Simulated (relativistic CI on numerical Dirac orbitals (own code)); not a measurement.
# Sensitivity of the levels of Lr⁶⁵⁺ to α and to the nuclear radius

Calculated at this level of theory: Dirac-Coulomb-Breit CI, separate exchange-only KLI orbitals for each configuration, derivatives by finite differences, unscaled Slater integrals, QED left out (own radial code, finite nucleus).

Configurations in the expansion (outside the closed core [Ar] 3d10): 4s²4p⁶4d², 4s²4p⁶4d4f, 4s²4p⁵4d³, 4s4p⁶4d²4f, 4s²4p⁶4f5s, 4s²4p⁶4f², 4s4p⁶4f³, 4p⁶4d⁴, 4p⁵4d⁵. Double excitations out of closed p, d and f shells are left out; levels of such configurations are missing from the list, as are those of other unlisted configurations, and high levels can miss mixing partners.

With x = (α/α₀)² − 1 an excitation energy changes as ω = ω₀ + qx; K = 2q/ω₀ is the relative enhancement. Terms are leading LS components, so labels can repeat. The field-shift factor is F = δν/δ⟨r²⟩ for the transition from the lowest level.

Lowest level 4s²4p⁶4d² ³F2.

```
         Level  ω₀ (cm⁻¹)   q (cm⁻¹)      K  F (GHz/fm²)
 4s²4p⁶4d² ³P0     117310       9693  0.165         2.98
 4s²4p⁶4d² ³F3     838579     895800   2.14          134
 4s²4p⁶4d² ³P2     890022     896000   2.01          136
 4s²4p⁶4d² ³P1     911417     899700   1.97          137
 4s²4p⁶4d² ¹G4     913724     896300   1.96          137
 4s²4p⁶4d² ³F4    1718788  1.791e+06   2.08          269
 4s²4p⁶4d² ¹D2    1760499  1.795e+06   2.04          271
 4s²4p⁶4d² ¹S0    1873720  1.795e+06   1.92          271
4s²4p⁵4d³ ³D°2    2183858     202800  0.186          152
4s²4p⁵4d³ ³P°1    2223115     218100  0.196          159
4s²4p⁵4d³ ³P°0    2231179     201700  0.181          161
4s²4p⁵4d³ ³F°3    2246669     200400  0.178          150
4s²4p⁵4d³ ⁵F°3    2961954  1.091e+06  0.737          281
```

At this charge energies of transitions that change n are usually good to better than 1 %, and those within a shell (Δn = 0) to a few per cent.
